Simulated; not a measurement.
The ytterbium ion Yb+, configuration [Xe] 4f14 6s1. Method: Dirac Kohn-Sham, PBE, spin-unpolarised, spherical densities, finite nucleus; Fermi nuclear charge, rms radius 5.3108 fm; computed with a radial shooting solver on a logarithmic mesh with Libxc functionals.

Unscreened Slater integrals over Kohn-Sham orbitals (hartree). Large and small components are both included.

F0(4f7/2,4f7/2): 1.1995
F2(4f7/2,4f7/2): 0.55115
F4(4f7/2,4f7/2): 0.34246
F6(4f7/2,4f7/2): 0.24548
F0(4f7/2,6s1/2): 0.33151
G3(4f7/2,6s1/2): 0.012258
F0(4f7/2,4f5/2): 1.2141
F2(4f7/2,4f5/2): 0.55904
F4(4f7/2,4f5/2): 0.34756
G2(4f7/2,4f5/2): 0.55740
G4(4f7/2,4f5/2): 0.34659
G6(4f7/2,4f5/2): 0.24851
F0(4f7/2,5p3/2): 0.73174
F2(4f7/2,5p3/2): 0.24110
G2(4f7/2,5p3/2): 0.12952
G4(4f7/2,5p3/2): 0.097732
F0(6s1/2,6s1/2): 0.25429
F0(6s1/2,4f5/2): 0.33204
G3(6s1/2,4f5/2): 0.011592
F0(6s1/2,5p3/2): 0.31645
G1(6s1/2,5p3/2): 0.027138
F0(4f5/2,4f5/2): 1.2291
F2(4f5/2,4f5/2): 0.56726
F4(4f5/2,4f5/2): 0.35290
F0(4f5/2,5p3/2): 0.73567
F2(4f5/2,5p3/2): 0.23870
G2(4f5/2,5p3/2): 0.12510
G4(4f5/2,5p3/2): 0.094971
F0(5p3/2,5p3/2): 0.60787
F2(5p3/2,5p3/2): 0.32480

Timing: the run behind this needed 0.18 s (wall time) on one thread (processor not recorded).
